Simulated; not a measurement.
Results of a calculation; reference values are marked as such.
Correlation energies from several functionals, in hartree. Species: Ne [Ne]; Rg [Rn] 5f14 6d10 7s1; In3+ [Kr] 4d10; Tl3+ [Xe] 4f14 5d10; Cm+ [Rn] 5f7 7s2. Level of theory: non-relativistic Kohn-Sham, r2SCAN, spin-polarised, spherical densities, point nucleus; meta-GGA in the generalised Kohn-Sham scheme (a radial shooting solver on a logarithmic mesh with Libxc functionals). Every spin shell is full or empty, so the densities are truly spherical. Functionals are evaluated on that one density, not self-consistently.

functional        Ne       Rg     In3+     Tl3+      Cm+
PW92        -0.74144  -12.087  -4.5296  -8.3088  -10.089
VWN5        -0.74502  -12.133  -4.5497  -8.3429  -10.129
Wigner      -0.51522  -6.0202  -2.4853  -4.2513  -5.0554
PBEsol      -0.40992  -8.1644  -2.8500  -5.4730  -6.7099
P86         -0.38671  -8.2142  -2.8514  -5.4920  -6.7479
PW91        -0.37996  -7.8515  -2.7283  -5.2542  -6.4413
OP (B88)    -0.37835  -6.1179  -2.3339  -4.2404  -5.0938
TPSS        -0.35193  -7.3457  -2.5259  -4.8956  -6.0109
r2SCAN      -0.34656  -7.3959  -2.5096  -4.9153  -6.0887
B95         -0.38887  -9.1883  -3.0811  -6.0855  -7.5186

Time and hardware: 5 timed runs behind this needed 0.1 to 0.49 s of wall time each (median 0.23 s), on one thread (processor not recorded).
